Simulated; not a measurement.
WN(NMe2)3 (C6H18N4W). Total charge 0; triplet. Geometry PBE-D4/def2-SVP, that of the neutral singlet; atoms count from 1.

```xyz
29

W     0.3783    0.5456   -0.0042
N     1.3449    1.9310   -0.0093
N     1.6182   -0.9173    0.5048
C     1.1230   -2.2805    0.6055
C     3.0356   -0.8181    0.8119
H     1.6534   -2.9656   -0.0988
H     0.0396   -2.3421    0.3661
H     1.2558   -2.6942    1.6343
H     3.3728    0.2302    0.7222
H     3.2504   -1.1728    1.8488
H     3.6444   -1.4479    0.1191
N    -0.3098    0.4112   -1.8606
C    -1.1979   -0.6812   -2.2231
C    -0.0369    1.2982   -2.9794
H    -2.1848   -0.3075   -2.5880
H    -1.4020   -1.3483   -1.3581
H    -0.7638   -1.3168   -3.0322
H     0.6386    2.1136   -2.6640
H     0.4421    0.7471   -3.8245
H    -0.9780    1.7496   -3.3764
N    -1.0202    0.9243    1.3516
C    -1.1762    2.1218    2.1609
C    -2.0460   -0.0685    1.6264
H    -2.1648    2.6079    1.9780
H    -0.3782    2.8484    1.9249
H    -1.1271    1.8820    3.2505
H    -1.9136   -0.9793    1.0030
H    -2.0280   -0.3970    2.6936
H    -3.0697    0.3259    1.4170
```

In the def2 sets W takes a core potential; there is no spin–orbit coupling. Single mean-field runs in def2-TZVP are fitted with def2-universal-jkfit. At PBE0-D4/def2-TZVP a singlet of charge 0 lies 3.93 eV below the triplet at the same geometry.

**Question.** Estimate the Mulliken populations from the PBE0/def2-TZVP orbitals of the program.

**Answer.** 
| atom | charge (e) | spin (α − β) | d electrons |
| --- | --- | --- | --- |
| W1 | 0.47 | 0.67 | 4.18 |
| N2 | -0.52 | 0.02 | – |
| N3 | -0.27 | 0.30 | – |
| C4 | -0.23 | -0.04 | – |
| C5 | -0.28 | -0.02 | – |
| H6 | 0.11 | 0.04 | – |
| H7 | 0.11 | 0.00 | – |
| H8 | 0.13 | 0.02 | – |
| H9 | 0.18 | 0.00 | – |
| H10 | 0.12 | 0.02 | – |
| H11 | 0.11 | 0.03 | – |
| N12 | -0.15 | 0.53 | – |
| C13 | -0.27 | -0.04 | – |
| C14 | -0.29 | -0.04 | – |
| H15 | 0.14 | 0.03 | – |
| H16 | 0.12 | 0.00 | – |
| H17 | 0.14 | 0.03 | – |
| H18 | 0.18 | 0.00 | – |
| H19 | 0.12 | 0.04 | – |
| H20 | 0.12 | 0.04 | – |
| N21 | -0.27 | 0.31 | – |
| C22 | -0.28 | -0.02 | – |
| C23 | -0.23 | -0.04 | – |
| H24 | 0.11 | 0.03 | – |
| H25 | 0.18 | 0.00 | – |
| H26 | 0.12 | 0.02 | – |
| H27 | 0.11 | 0.00 | – |
| H28 | 0.13 | 0.02 | – |
| H29 | 0.11 | 0.04 | – |
Mulliken values depend strongly on the basis.

**Question.** Where does the spin sit?

**Answer.** Summed by element: W 0.67, N 1.17, C -0.20, H 0.37, of 2 unpaired in all. Largest on single atoms: W1 0.67, N12 0.53, N21 0.31.

**Question.** And the Mayer bond orders between heavy atoms (over 0.3)?

**Answer.** W1–N2 2.96 (1.69 Å); W1–N3 1.00 (1.98 Å); W1–N12 0.76 (1.98 Å); W1–N21 1.00 (1.98 Å); N3–C4 0.97 (1.45 Å); N3–C5 0.98 (1.45 Å); N12–C13 0.99 (1.45 Å); N12–C14 0.99 (1.45 Å); N21–C22 0.98 (1.45 Å); N21–C23 0.97 (1.45 Å).
